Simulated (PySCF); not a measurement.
This PySCF input asks for the NMR shieldings of 2-(ethylthio)butane (SMILES CCS[C@H](C)CC); the geometry comes from PBE0-D3(BJ)/def2-SVP.

```python
import basis_set_exchange as bse
import numpy as np
from pyscf import gto, dft
from pyscf.prop import nmr

atoms = """
C    -2.344739   -1.140228   -0.363825
C    -2.016054    0.258527   -0.851617
S    -0.292873    0.484225   -1.375646
C     0.553006    0.599034    0.247025
C     0.445368    2.002122    0.821743
C     2.003865    0.151634    0.077276
C     2.174443   -1.323823   -0.242456
H    -3.406968   -1.215829   -0.079414
H    -2.141100   -1.885295   -1.146793
H    -1.745757   -1.412129    0.518884
H    -2.610897    0.510523   -1.743426
H    -2.259719    1.019871   -0.092517
H     0.046882   -0.116503    0.918380
H     0.910437    2.051172    1.820610
H    -0.602820    2.320463    0.923970
H     0.953206    2.727066    0.167415
H     2.475965    0.770711   -0.706849
H     2.538775    0.395918    1.011767
H     1.638444   -1.590133   -1.165317
H     3.235730   -1.583528   -0.372062
H     1.772979   -1.953034    0.568409
"""
names = dict.fromkeys(["C", "S", "H"], "pcSseg-1")
basis = {el: gto.basis.parse(bse.get_basis(n, elements=[el], fmt="nwchem")) for el, n in names.items()}
mol = gto.M(atom=atoms, basis=basis, charge=0, verbose=0)
mf = dft.RKS(mol, xc="PBE0")
mf.grids.level = 2
mf.grids.alignment = dft.numint.BLKSIZE   # the property module wants whole blocks of grid points
mf.conv_tol = 1e-9
mf.kernel()

calc = nmr.RKS(mf)   # GIAO
C = mf.mo_coeff
Co = C[:, mf.mo_occ > 0]
resp = mf.gen_response(singlet=True, hermi=2)
def vind(x):   # induced exchange potential for any number of trial vectors
    d = np.einsum("pi,xij,qj->xpq", C, 2 * x.reshape(-1, C.shape[1], Co.shape[1]), Co, optimize=True)
    return np.einsum("xpq,pi,qj->xij", resp(d - d.transpose(0, 2, 1)), C, Co, optimize=True).ravel()
mo1, _ = nmr.rhf.solve_mo1(calc, with_cphf=vind)
sigma = calc.kernel(mo1)
for i, s in enumerate(sigma):   # ppm
    print("%2d %-2s %9.2f" % (i, mol.atom_pure_symbol(i), np.trace(s) / 3))
```

Q: What does it print?

A: 
```
 0 C     167.26
 1 C     155.36
 2 S     468.52
 3 C     139.38
 4 C     159.49
 5 C     152.52
 6 C     169.76
 7 H      30.07
 8 H      30.20
 9 H      30.00
10 H      29.09
11 H      28.89
12 H      29.18
13 H      30.14
14 H      29.71
15 H      30.21
16 H      30.20
17 H      29.87
18 H      29.48
19 H      30.26
20 H      30.58
```

These numbers come from an equivalent density-fitted implementation of the same equations, which agrees with the script to about 0.01 ppm for H and up to a few tenths of a ppm for heavy atoms, so last digits may differ.

Q: Turn these shieldings into chemical shifts. Referencing at the same level of theory: 13C (184.41 ppm), 1H (31.27 ppm) vs TMS; 33S (495.66 ppm) against CS2.

A: Averaging equivalent atoms: C 3: 45.0; C 5: 31.9; C 1: 29.1; C 4: 24.9; C 0: 17.2; C 6: 14.6; S 2: 27; H 11: 2.38; H 10: 2.17; H 12: 2.09; H 17: 1.40; H 13/14/15: 1.25; H 7/8/9: 1.18; H 18/19/20: 1.16; H 16: 1.06 ppm. 

Size and cost of the density-fitted run: 196 basis functions, 24 s wall time on 1 thread of an Arm Neoverse V2, shared host.
